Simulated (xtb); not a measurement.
xtb input (GFN2-xTB):

```bash
xtb mol.xyz --gfn 2 --ohess tight --chrg 0 --uhf 0
```
mol.xyz:
```
3

B     -0.62422770    -0.75233229    -0.57867879
O      0.07936533     0.09823571     0.03756790
H      0.52768386     0.68638741     0.49299834
```

Output:

```
           -------------------------------------------------
          |                Calculation Setup                |
           -------------------------------------------------

           -------------------------------------------------
          |                 G F N 2 - x T B                 |
           -------------------------------------------------

        Reference                      10.1021/acs.jctc.8b01176
      * Hamiltonian:
        H0-scaling (s, p, d)           1.850000    2.230000    2.230000
        zeta-weighting                 0.500000
      * Dispersion:
        s8                             2.700000
        a1                             0.520000
        a2                             5.000000
        s9                             5.000000
      * Repulsion:
        kExp                           1.500000    1.000000
        rExp                           1.000000
      * Coulomb:
        alpha                          2.000000
        third order                    shell-resolved
        anisotropic                    true
        a3                             3.000000
        a5                             4.000000
        cn-shift                       1.200000
        cn-exp                         4.000000
        max-rad                        5.000000

          ...................................................
          :                      SETUP                      :
          :.................................................:
          :  # basis functions                   9          :
          :  # atomic orbitals                   9          :
          :  # shells                            5          :
          :  # electrons                        10          :
          :  max. iterations                   250          :
          :  Hamiltonian                  GFN2-xTB          :
          :  restarted?                      false          :
          :  GBSA solvation                  false          :
          :  PC potential                    false          :
          :  electronic temp.          300.0000000     K    :
          :  accuracy                    1.0000000          :
          :  -> integral cutoff          0.2500000E+02      :
          :  -> integral neglect         0.1000000E-07      :
          :  -> SCF convergence          0.1000000E-05 Eh   :
          :  -> wf. convergence          0.1000000E-03 e    :
          :  Broyden damping             0.4000000          :
          :  net charge                          0          :
          :  unpaired electrons                  0          :
          ...................................................

 iter      E             dE          RMSdq      gap      omega  full diag
   1     -5.7940844 -0.579408E+01  0.108E+01    3.39       0.0  T
   2     -5.8060448 -0.119605E-01  0.655E+00    3.54       1.0  T
   3     -5.8047003  0.134453E-02  0.196E+00    3.96       1.0  T
   4     -5.8090549 -0.435463E-02  0.394E-01    4.01       1.0  T
   5     -5.8090983 -0.433847E-04  0.129E-01    4.02       1.0  T
   6     -5.8091347 -0.363841E-04  0.349E-02    4.03       1.7  T
[...]
molecular quadrupole (traceless):
                xx          xy          yy          xz          yz          zz
 q only:       -0.090       0.782       0.275       0.571       0.720      -0.185
  q+dip:        0.129      -1.305      -0.359      -1.032      -1.245       0.230
   full:        0.220      -2.123      -0.632      -1.640      -2.003       0.412

           -------------------------------------------------
          |                Geometry Summary                 |
Molecule has the following symmetry elements: (Cinf) (sigma)
It seems to be the Cinfv point group
           -------------------------------------------------

      molecular mass/u    :       27.8183737
   center of mass at/Å    :       -0.1951214      -0.2253904      -0.1917015
  moments of inertia/u·Å² :        0.1060903E-08   0.1172505E+02   0.1172505E+02
rotational constants/cm⁻¹ :        0.1588990E+11   0.1437745E+01   0.1437745E+01

 * 2 selected distances

     #   Z          #   Z                                           value/Å
     1   5 B        2   8 O                                       1.2260991 (max)
     2   8 O        3   1 H                                       0.9498400 (min)

 * 2 distinct bonds (by element types)

   Z      Z             #   av. dist./Å        max./Å        min./Å
   1 H    8 O           1     0.9498400     0.9498400     0.9498400
   5 B    8 O           1     1.2260991     1.2260991     1.2260991

           -------------------------------------------------
          |               Frequency Printout                |
           -------------------------------------------------
 vibrational frequencies (cm⁻¹)
eigval :        0.00     0.00     0.00     0.00     0.00   522.99
eigval :      523.04  1736.53  3587.09
 reduced masses (amu)
   1: 10.54   2: 10.54   3: 13.44   4: 13.46   5: 13.46   6:  3.82   7:  3.82   8: 12.44
   9:  1.94
 IR intensities (km·mol⁻¹)
   1: 63.36   2: 63.35   3:  0.00   4:  0.00   5:  0.00   6:267.94   7:267.95   8: 34.44
   9:  7.17
 Raman intensities (Ä⁴*amu⁻¹)
   1:  0.00   2:  0.00   3:  0.00   4:  0.00   5:  0.00   6:  0.00   7:  0.00   8:  0.00
   9:  0.00
 output can be read by thermo (or use thermo option).
 writing <g98.out> molden fake output.
 recommended (thermochemical) frequency scaling factor: 1.0
           -------------------------------------------------
          |             Thermodynamic Functions             |
           -------------------------------------------------

cin symmetry found (for desy threshold:  0.10E+00) used in thermo

          ...................................................
          :                      SETUP                      :
          :.................................................:
          :  # frequencies                           4      :
          :  # imaginary freq.                       0      :
          :  linear?                              true      :
          :  only rotor calc.                    false      :
          :  symmetry                              cin      :
          :  rotational number                       1      :
          :  scaling factor                  1.0000000      :
          :  rotor cutoff                   50.0000000 cm⁻¹ :
          :  imag. cutoff                  -20.0000000 cm⁻¹ :
          :.................................................:

    mode    ω/cm⁻¹     T·S(HO)/kcal·mol⁻¹    T·S(FR)/kcal·mol⁻¹   T·S(vib)
   ------------------------------------------------------------------------
   ------------------------------------------------------------------------

   temp. (K)  partition function   enthalpy   heat capacity  entropy
                                   cal/mol     cal/K/mol   cal/K/mol   J/K/mol
 298.15  VIB   1.18                  261.728      2.430      1.210
         ROT   144.                  592.502      1.987     11.865
         INT   170.                  854.230      4.417     13.076
         TR   0.142E+27             1481.254      4.968     35.888
         TOT                        2335.4837     9.3856    48.9637   204.8641

       T/K    H(0)-H(T)+PV         H(T)/Eh          T*S/Eh         G(T)/Eh
   ------------------------------------------------------------------------
    298.15    0.372183E-02    0.182330E-01    0.232642E-01   -0.503127E-02
   ------------------------------------------------------------------------

         :::::::::::::::::::::::::::::::::::::::::::::::::::::
         ::                  THERMODYNAMIC                  ::
         :::::::::::::::::::::::::::::::::::::::::::::::::::::
         :: total free energy          -5.753838922309 Eh   ::
Note: The following floating-point exceptions are signalling: IEEE_DENORMAL
normal termination of xtb
         ::.................................................::
         :: total energy               -5.748807653954 Eh   ::
         :: zero point energy           0.014511133026 Eh   ::
         :: G(RRHO) w/o ZPVE           -0.019542401381 Eh   ::
         :: G(RRHO) contrib.           -0.005031268355 Eh   ::
         :::::::::::::::::::::::::::::::::::::::::::::::::::::

optimized geometry written to: xtbopt.xyz

           -------------------------------------------------
          | TOTAL ENERGY               -5.748807653954 Eh   |
          | TOTAL ENTHALPY             -5.730574690668 Eh   |
          | TOTAL FREE ENERGY          -5.753838922309 Eh   |
          | GRADIENT NORM               0.000045370903 Eh/α |
          | HOMO-LUMO GAP               4.361085733012 eV   |
           -------------------------------------------------

------------------------------------------------------------------------
------------------------------------------------------------------------
 total:
 SCF:
 ANC optimizer:
 analytical hessian:
```
